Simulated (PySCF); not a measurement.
Ranking problems on computed properties.

Species are written as SMILES; each is one conformer at its optimised geometry, gas phase, non-relativistic unless stated. Electronic properties by PySCF.

The conformers computed, where there is a choice (atom-mapped SMILES and torsion angles):
- `[CH3:1]/[CH:2]=[N:3]/[N:4]([CH3:5])[CH2:6][CH:7]([CH3:8])[CH3:9]`: C2–N3–N4–C5 -9°, N3–N4–C6–C7 91°, N4–C6–C7–C8 173°
- `[CH:1]#[C:2][C:3]#[C:4][CH2:5][Si@@H:6]([PH2:7])[O:8][CH2:9][CH3:10]`: C4–C5–Si6–P7 62°, C5–Si6–O8–C9 -152°, Si6–O8–C9–C10 126°, H–P7–Si6–C5 -49°, H–P7–Si6–C5 -142°
- `[SiH3:1][C:2]([SiH3:3])([SiH3:4])[CH:5]1[CH2:6][CH2:7][CH2:8]1`: Si1–C2–C5–C6 -175°
- `[CH3:1][NH2+:2][CH2:3][CH2:4][CH2:5][F:6]`: C1–N2–C3–C4 174°, N2–C3–C4–C5 -70°, C3–C4–C5–F6 58°
- `[CH2:1]=[CH:2][CH2:3][n:4]1[cH:5][cH:6][c:7]([C:8]#[N:9])[n:10]1`: C1–C2–C3–N4 -124°, C2–C3–N4–C5 84°
- `[CH3:1][C:2]#[C:3][P@:4](=[O:5])([OH:6])[c:7]1[cH:8][cH:9][cH:10][o:11]1`: C3–P4–C7–C8 -129°, H–O6–P4–C3 124°
- `[CH2:1]=[CH:2][CH2:3][N:4]([C:5]([CH3:6])=[S:7])[CH:8]1[CH2:9][CH2:10]1`: C1–C2–C3–N4 -134°, C2–C3–N4–C5 -124°, C3–N4–C5–C6 174°, C3–N4–C8–C9 109°
- `[CH3:1][NH:2]/[N:3]=[C:4](\[CH3:5])[C:6]([CH3:7])([CH3:8])[CH3:9]`: C1–N2–N3–C4 -159°, N3–C4–C6–C7 2°

The conformers of `C[C@@H]1CC(=S)C[C@@H]1C(F)(F)F` and `CC(C)[C@@H]1CCN(C)N1` aren't listed.

(1) Rank by HOMO energy, lowest first (PBE0/pcSseg-1 at GFN2-xTB geometries).
A. `C#CC#CC[Si@@H](P)OCC`
B. `C/C=N/N(C)CC(C)C`
C. `C(CC[NH2+]C)F`
D. `CC(C)[C@@H]1CCN(C)N1`
E. `C=CCn1ccc(C#N)n1`
F. `CC=C=C=CC`
G. `C[C@@H]1CC(=S)C[C@@H]1C(F)(F)F`
H. `[SiH3]C([SiH3])([SiH3])C1CCC1`

(2) By how much do the two ends of that ranking differ?

(3) Rank by smallest rotational constant, lowest first (GFN2-xTB).
A. `CC#C[P@](=O)(O)c1ccco1`
B. `CC=C=C=CC`
C. `C=CCN(C(C)=S)C1CC1`
D. `C1C[CH]C([CH]1)=C` [triplet]
E. `C#CC#CC[Si@@H](P)OCC`

(4) Rank by HOMO–LUMO gap, highest first (PBE0/pcSseg-1 at GFN2-xTB geometries).
A. `CC=C=C=CC`
B. `CC#C[P@](=O)(O)c1ccco1`
C. `[SiH3]C([SiH3])([SiH3])C1CCC1`
D. `CN/N=C(\C)C(C)(C)C`
E. `C[NH2+]CCCF`
F. `C[C@@H]1CC(=S)C[C@@H]1C(F)(F)F`
G. `C(C)O[Si@@H](CC#CC#C)P`

(5) Give the two extremes of that set in kcal/mol.

(6) Rank by dipole moment, lowest first (PBE0/pcSseg-1 at GFN2-xTB geometries).
A. `C=CCN(C(C)=S)C1CC1`
B. `C=CCn1ccc(C#N)n1`
C. `CC#C[P@](=O)(O)c1ccco1`
D. `C#CC#CC[Si@@H](P)OCC`
E. `[SiH3]C([SiH3])([SiH3])C1CCC1`

(7) By how much do the two ends of that ranking differ?

Answers

(1) C (-13.96 eV), H (-8.00 eV), E (-7.71 eV), A (-7.02 eV), G (-6.51 eV), F (-6.37 eV), D (-6.25 eV), B (-5.63 eV).

(2) By 8.33 eV, between `C/C=N/N(C)CC(C)C` and `C[NH2+]CCCF`.

(3) E (0.345 GHz), A (0.543 GHz), C (0.613 GHz), B (1.243 GHz), D (2.410 GHz).

(4) E (9.92 eV), C (8.28 eV), D (6.71 eV), G (6.55 eV), B (6.27 eV), A (5.32 eV), F (4.28 eV).

(5) `C[C@@H]1CC(=S)C[C@@H]1C(F)(F)F`: 99 kcal/mol; `C[NH2+]CCCF`: 229 kcal/mol.

(6) E (0.99 D), D (1.67 D), C (3.27 D), A (4.96 D), B (6.87 D).

(7) By 5.88 D, between `C=CCn1ccc(C#N)n1` and `[SiH3]C([SiH3])([SiH3])C1CCC1`.

Time and hardware: 12 timed runs behind this (inputs of 14 to 25 atoms) took 19 s to 2 min of wall time each (median 53 s), on one thread of various AMD EPYC, Arm Neoverse and Intel Xeon processors (where recorded). Some hosts were shared with other jobs.
